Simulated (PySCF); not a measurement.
Job file and geometry (Å, from GFN2-xTB) of an NMR shielding run on `[GaH]([N](CC=C)C)[F]`, C4H9FGaN, PySCF 2.14.0, density-fitted response routines, GIAO PBE0/pcSseg-1 NMR shielding, non-relativistic, gas phase; density fitting, a coarse starting grid and PySCF grid level 2 are the driver's defaults:

```
$ OMP_NUM_THREADS=1 python probes_run.py task.json out

{"job": {"kind": "nmr", "xc": "PBE0", "basis": "pcSseg-1"}, "charge": 0, "multiplicity": 1}
C     -1.394700    -1.496298     1.004568
C     -1.527275    -0.531830     0.112100
C     -0.426966    -0.214161    -0.869965
N      0.679275     0.508400    -0.252545
C      0.375085     1.873731     0.133936
Ga     1.967961    -0.436506     0.683767
F      2.261132    -2.112224     0.294587
H     -2.147194    -1.717646     1.742800
H     -0.506399    -2.120726     1.013688
H     -2.411195     0.091882     0.087764
H     -0.816219     0.372521    -1.710088
H     -0.012096    -1.153960    -1.257239
H      1.241570     2.290636     0.655398
H     -0.496426     1.942717     0.795060
H      0.184188     2.480025    -0.758222
H      3.021661     0.232382     1.580463
```

Task: What does the program print?

Result: 
```
coarse grid: 60808 points
cycle   1  E = -2236.3033532146  dE =  3.806e-02  |g| = 1.177e+00  |ddm| = 3.640e+00
cycle   2  E = -2236.0227716453  dE =  2.806e-01  |g| = 1.790e+00  |ddm| = 1.637e+00
cycle   3  E = -2236.4537518847  dE = -4.310e-01  |g| = 2.406e-01  |ddm| = 1.151e+00
cycle   4  E = -2236.4625956245  dE = -8.844e-03  |g| = 7.149e-02  |ddm| = 1.684e-01
cycle   5  E = -2236.4632126828  dE = -6.171e-04  |g| = 1.557e-02  |ddm| = 4.829e-02
cycle   6  E = -2236.4632562853  dE = -4.360e-05  |g| = 7.486e-03  |ddm| = 1.648e-02
cycle   7  E = -2236.4632691724  dE = -1.289e-05  |g| = 1.509e-03  |ddm| = 6.571e-03
cycle   8  E = -2236.4632695844  dE = -4.120e-07  |g| = 4.855e-04  |ddm| = 1.369e-03
final grid: 129072 points
cycle   9  E = -2236.4632771554  dE = -4.177e-08  |g| = 7.399e-04  |ddm| = 2.264e-03
cycle  10  E = -2236.4632769373  dE =  2.182e-07  |g| = 1.250e-03  |ddm| = 1.522e-03
cycle  11  E = -2236.4632772769  dE = -3.396e-07  |g| = 1.030e-04  |ddm| = 9.524e-04
cycle  12  E = -2236.4632772793  dE = -2.427e-09  |g| = 2.010e-05  |ddm| = 9.208e-05
cycle  13  E = -2236.4632772794  dE = -7.640e-11  |g| = 9.330e-06  |ddm| = 2.051e-05
converged SCF energy = -2236.4632772794

GIAO shielding tensors (ppm)
atom      isotropic    diamagn.    paramagn.     s11        s22        s33       span
  0 C       59.387     256.713    -197.327    -61.466     76.272    163.355    224.821
  1 C       27.497     258.431    -230.934   -113.273     30.625    165.138    278.411
  2 C      130.918     245.452    -114.535    109.411    131.216    152.126     42.715
  3 N      138.486     329.846    -191.360     -5.988    192.742    228.703    234.691
  4 C      147.923     244.865     -96.942    124.629    136.545    182.595     57.967
  5 Ga    1437.043    2641.199   -1204.157   1290.939   1364.858   1655.331    364.393
  6 F      335.473     477.479    -142.005    220.939    363.123    422.358    201.419
  7 H       25.962      29.552      -3.590     23.644     25.239     29.004      5.360
  8 H       25.475      32.482      -7.007     22.084     24.625     29.716      7.632
  9 H       24.215      31.841      -7.626     20.461     24.894     27.289      6.827
 10 H       28.668      31.037      -2.368     24.974     27.154     33.877      8.903
 11 H       27.545      31.885      -4.340     23.902     26.423     32.309      8.407
 12 H       28.584      29.624      -1.040     23.462     27.870     34.422     10.961
 13 H       28.537      30.389      -1.852     23.907     27.090     34.613     10.706
 14 H       28.882      29.196      -0.314     24.463     26.519     35.664     11.201
 15 H       26.332      28.371      -2.039     20.038     20.674     38.284     18.246
```

Relativistic effects, spin–orbit coupling among them, are left out; they matter for Ga and for the light atoms bonded to it.

Size and cost of the density-fitted run: 188 basis functions, 30 s wall time on 1 thread of an Arm Neoverse V2, shared host; peak memory 0.77 GiB.
